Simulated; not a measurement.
Question: The mean radii <r> (bohr) of the occupied orbitals of an atom or ion are listed with their occupations. All-electron calculation, non-relativistic Kohn-Sham, exchange-only B88, spin-polarised, spherical densities, point nucleus. Program: a radial shooting solver on a logarithmic mesh with Libxc functionals.

orbital  occ.      <r>
1s          2  0.01719
2s          2  0.07207
2p          6  0.06081
3s          2   0.1802
3p          6   0.1710
3d         10   0.1485
4s          2   0.3881
4p          6   0.3886
4d         10   0.3874
4f         14   0.3806
5s          2   0.8207
5p          6   0.8627
5d         10   0.9855
6s          2    1.882
6p          6    2.153
7s          2    5.359

Name the element and its charge. Open shells, if any, are filled with parallel spins first.

Answer: Z = 88, radium, charge 0: Ra in [Rn] 7s2. The 1s radius gives Z: for a bare nucleus <r> = 1.5/Z, 0.01705 bohr for Z = 88, and screening makes it slightly larger (0.01719 here). The occupations add up to 88, and the charge is Z minus that.

Cost: the run behind this needed 0.43 s of wall time on one thread (processor not recorded).
